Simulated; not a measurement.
Reactions of C2H2F5InO (`[F][In]([F])[O]CC(F)(F)F`).

Program: an electronic-structure code. Geometries: PBE0-D4/def2-TZVP. ΔE: electronic, gas phase. CBS: MP2 limit from def2 TZ/QZ plus the TZ coupled-cluster correction, frozen cores. This one scheme is used for every species. Functionals use def2-TZVPP. def2 core potentials past Kr. For Ga, I, In, Se outer-core shells are correlated without core-valence functions, which leaves a few kJ/mol of doubt a bond. Scalar relativity is left out up to krypton. Each species was taken in one conformer, which may not be the lowest. Close contacts that the SMILES don't draw, and that count in the energies: F···In 2.52 Å in `[F][In]([F])[O]CC(F)(F)F`.

```csv
reaction,r2SCAN-D4 (eV),PBE-D4 (eV),MP2/CBS(def2) (eV),CCSD(T)/CBS(def2) (eV)
`[F][In]([F])[O]CC(F)(F)F` + HI → `FC(F)(F)CI` + `[OH][In]([F])[F]`,-0.20,-0.30,-0.41,-0.28
`[F][In]([F])[O]CC(F)(F)F` + CH₃SH → `C[S][In]([F])[F]` + `OCC(F)(F)F`,-0.66,-0.73,-0.65,-0.60
`[F][In]([F])[O]CC(F)(F)F` + CH₃NH₂ → `CNCC(F)(F)F` + `[OH][In]([F])[F]`,-0.18,-0.25,-0.25,-0.19
`[F][In]([F])[O]CC(F)(F)F` + CH₃OH → `C[O][In]([F])[F]` + `OCC(F)(F)F`,0.15,0.09,0.17,0.18
`[F][In]([F])[O]CC(F)(F)F` + `OC(F)F` → `FC(F)OC(F)(F)F` + `C[O][In]([F])[F]`,0.63,0.62,0.75,0.73
`[F][In]([F])[O]CC(F)(F)F` + `C#[C][GaH2]` → `C#[C][In]([F])[F]` + `FC(F)(F)C[O][GaH2]`,-0.32,-0.35,-0.32,-0.31
`[F][In]([F])[O]CC(F)(F)F` + H₂Se → `[F][In]([F])[SeH]` + `OCC(F)(F)F`,-0.92,-0.99,-0.93,-0.88
```

Largest T1 diagnostic: 0.018, for `[OH][In]([F])[F]`.

Wall times of runs on species here (2 to 13 atoms): PBE-D4/def2-TZVPP single point (18 runs), 0.4 to 5.5 s each on 2 to 4 threads, plus one NVIDIA H100 GPU for 2 of the runs; PBE0-D4/def2-TZVP vibrational analysis (17 runs), 3.6 s to 4.6 min each on 2 to 4 threads, plus one NVIDIA H100 GPU for 2 of the runs. They ran on various AMD EPYC, Arm Neoverse and Intel Xeon processors (where recorded). Some hosts and some GPUs were shared, and the program was a development build.
